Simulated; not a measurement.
Species: HBN, charge 0, doublet. Linear H-B-N, with the hydrogen on boron (SMILES B=[N], doublet).
B3LYP-D3(BJ)/def2-TZVP minimum from the program:
```
B
N 1 1.3055
H 1 1.1689 2 180.00
```
Charge 0, spin multiplicity 2.

Wanted: atomisation energy (electronic, to ground-state atoms), in kcal/mol. Radicals and triplets start from unrestricted determinants; spin-orbit coupling is neglected. CBS(X,Y): correlation extrapolated as X^-3, Hartree-Fock from the larger set (Q,5: extrapolated as (X+1)exp(-9√X)). A bracket is a step between two methods taken in the basis named. The functionals are non-relativistic, so their misses hold any scalar relativity. '+ core + X2C': CCSD(T) terms for core correlation (cc-pwCVTZ) and scalar relativity (cc-pVTZ-DK). Where a partner has so few electrons that a lower coupled-cluster level is exact, that level stands in. The UHF reference of HBN (B=[N], doublet) is spin-contaminated (<S^2> up to 0.03 over the pure value in the sets run).

CCSD(T)/CBS(cc-pVQZ,cc-pV5Z) + [CCSDT(Q) - CCSD(T)]/cc-pVQZ + [CCSDTQ - CCSDT(Q)]/cc-pVDZ + core + X2C gives 216.8 kcal/mol.

Q: How far off this value is PBE/def2-TZVPD, in which direction, and which of these levels come nearer: B3LYP/def2-TZVPD, wB97M-V/def2-TZVPD, CCSD(T)/CBS(cc-pVQZ,cc-pV5Z) + core + X2C?

A: PBE gives 230.6 kcal/mol, 13.8 kcal/mol above it. Differences of the others: B3LYP/def2-TZVPD 7.6; wB97M-V/def2-TZVPD 5.8; CCSD(T)/CBS(cc-pVQZ,cc-pV5Z) + core + X2C -0.5 kcal/mol. Nearer than PBE: B3LYP/def2-TZVPD, wB97M-V/def2-TZVPD, CCSD(T)/CBS(cc-pVQZ,cc-pV5Z) + core + X2C.
